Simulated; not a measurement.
Values are calculated unless marked as measured or tabulated.
The rhenium ion Re+, 74 electrons, occupied as [Xe] 4f14 5d5 6s0.5 7s0.5 (fractional occupations, a model configuration).

Level of theory: non-relativistic Kohn-Sham, exchange-only r2SCAN, spin-polarised, spherical densities, point nucleus; open shells are filled with parallel spins first (spin-orbit coupling, left out, can overturn this in heavy ions); meta-GGA in the generalised Kohn-Sham scheme; relativity is left out, which matters for an element this heavy (a radial shooting solver on a logarithmic mesh with Libxc functionals).

Energy parts (eV):
| part | energy |
|---|---|
| total | -429500.90 |
| kinetic | 429500.90 |
| electron-nucleus | -1022355.14 |
| Hartree | 171776.28 |
| exchange | -8422.95 |

Orbitals (lengths in bohr, moments of r in powers of bohr; <r^-3> diverges for s and p1/2; r(max) is where P^2 peaks):
[
 {"orbital": "1s up", "occ.": "1", "eigenvalue (eV)": "-65653.18", "<r^-3>": "-", "r(max)": "0.01340", "<r^4>": "7.499e-07", "<r^2>": "0.0005452"},
 {"orbital": "1s down", "occ.": "1", "eigenvalue (eV)": "-65653.20", "<r^-3>": "-", "r(max)": "0.01340", "<r^4>": "7.499e-07", "<r^2>": "0.0005452"},
 {"orbital": "2s up", "occ.": "1", "eigenvalue (eV)": "-10858.60", "<r^-3>": "-", "r(max)": "0.07294", "<r^4>": "0.0001220", "<r^2>": "0.008522"},
 {"orbital": "2s down", "occ.": "1", "eigenvalue (eV)": "-10858.15", "<r^-3>": "-", "r(max)": "0.07294", "<r^4>": "0.0001220", "<r^2>": "0.008522"},
 {"orbital": "2p up", "occ.": "3", "eigenvalue (eV)": "-10409.55", "<r^-3>": "14800", "r(max)": "0.05666", "<r^4>": "0.00007677", "<r^2>": "0.006302"},
 {"orbital": "2p down", "occ.": "3", "eigenvalue (eV)": "-10409.23", "<r^-3>": "14800", "r(max)": "0.05666", "<r^4>": "0.00007676", "<r^2>": "0.006302"},
 {"orbital": "3s up", "occ.": "1", "eigenvalue (eV)": "-2507.239", "<r^-3>": "-", "r(max)": "0.2000", "<r^4>": "0.004222", "<r^2>": "0.05319"},
 {"orbital": "3s down", "occ.": "1", "eigenvalue (eV)": "-2507.204", "<r^-3>": "-", "r(max)": "0.2000", "<r^4>": "0.004221", "<r^2>": "0.05319"},
 {"orbital": "3p up", "occ.": "3", "eigenvalue (eV)": "-2298.620", "<r^-3>": "3186", "r(max)": "0.1885", "<r^4>": "0.003768", "<r^2>": "0.04920"},
 {"orbital": "3p down", "occ.": "3", "eigenvalue (eV)": "-2298.558", "<r^-3>": "3186", "r(max)": "0.1885", "<r^4>": "0.003767", "<r^2>": "0.04920"},
 {"orbital": "3d up", "occ.": "5", "eigenvalue (eV)": "-1910.502", "<r^-3>": "560.9", "r(max)": "0.1489", "<r^4>": "0.002558", "<r^2>": "0.03825"},
 {"orbital": "3d down", "occ.": "5", "eigenvalue (eV)": "-1910.269", "<r^-3>": "560.8", "r(max)": "0.1489", "<r^4>": "0.002558", "<r^2>": "0.03825"},
 {"orbital": "4s up", "occ.": "1", "eigenvalue (eV)": "-521.4442", "<r^-3>": "-", "r(max)": "0.4493", "<r^4>": "0.09772", "<r^2>": "0.2600"},
 {"orbital": "4s down", "occ.": "1", "eigenvalue (eV)": "-521.2025", "<r^-3>": "-", "r(max)": "0.4494", "<r^4>": "0.09766", "<r^2>": "0.2600"},
 {"orbital": "4p up", "occ.": "3", "eigenvalue (eV)": "-432.7341", "<r^-3>": "727.1", "r(max)": "0.4501", "<r^4>": "0.1078", "<r^2>": "0.2694"},
 {"orbital": "4p down", "occ.": "3", "eigenvalue (eV)": "-432.4612", "<r^-3>": "726.4", "r(max)": "0.4502", "<r^4>": "0.1076", "<r^2>": "0.2694"},
 {"orbital": "4d up", "occ.": "5", "eigenvalue (eV)": "-271.2677", "<r^-3>": "111.3", "r(max)": "0.4462", "<r^4>": "0.1368", "<r^2>": "0.2919"},
 {"orbital": "4d down", "occ.": "5", "eigenvalue (eV)": "-270.8979", "<r^-3>": "111.3", "r(max)": "0.4464", "<r^4>": "0.1359", "<r^2>": "0.2915"},
 {"orbital": "4f up", "occ.": "7", "eigenvalue (eV)": "-60.4058", "<r^-3>": "21.84", "r(max)": "0.4124", "<r^4>": "0.3547", "<r^2>": "0.3965"},
 {"orbital": "4f down", "occ.": "7", "eigenvalue (eV)": "-59.7426", "<r^-3>": "22.03", "r(max)": "0.4122", "<r^4>": "0.3284", "<r^2>": "0.3871"},
 {"orbital": "5s up", "occ.": "1", "eigenvalue (eV)": "-81.3966", "<r^-3>": "-", "r(max)": "1.033", "<r^4>": "3.243", "<r^2>": "1.484"},
 {"orbital": "5s down", "occ.": "1", "eigenvalue (eV)": "-77.5752", "<r^-3>": "-", "r(max)": "1.024", "<r^4>": "3.052", "<r^2>": "1.443"},
 {"orbital": "5p up", "occ.": "3", "eigenvalue (eV)": "-55.4409", "<r^-3>": "103.5", "r(max)": "1.109", "<r^4>": "5.038", "<r^2>": "1.814"},
 {"orbital": "5p down", "occ.": "3", "eigenvalue (eV)": "-51.0014", "<r^-3>": "109.5", "r(max)": "1.096", "<r^4>": "4.633", "<r^2>": "1.744"},
 {"orbital": "5d up", "occ.": "5", "eigenvalue (eV)": "-16.7818", "<r^-3>": "8.457", "r(max)": "1.397", "<r^4>": "24.16", "<r^2>": "3.663"},
 {"orbital": "5d down", "occ.": "0", "eigenvalue (eV)": "-10.8294", "<r^-3>": "9.226", "r(max)": "1.352", "<r^4>": "27.50", "<r^2>": "3.702"},
 {"orbital": "6s up", "occ.": "0.5", "eigenvalue (eV)": "-12.4412", "<r^-3>": "-", "r(max)": "2.673", "<r^4>": "169.5", "<r^2>": "10.46"},
 {"orbital": "7s up", "occ.": "0.5", "eigenvalue (eV)": "-4.1663", "<r^-3>": "-", "r(max)": "7.043", "<r^4>": "5136", "<r^2>": "61.26"}
]

The highest occupied level is 7s up at -4.166 eV. The configuration is held as typed, so some empty levels lie below it. The spin density at the nucleus is 4.818 e/bohr^3 (1s 0.072, 2s -0.480, 3s -0.171, 4s 0.865, 5s -5.497, 6s 8.660, 7s 1.369). The electron density at the nucleus is 3.021e+05 e/bohr^3. The density falls to 0.001 e/bohr^3 at r = 4.00 bohr.

Run time: the calculation behind this took 0.37 s of wall time on one thread (processor not recorded).
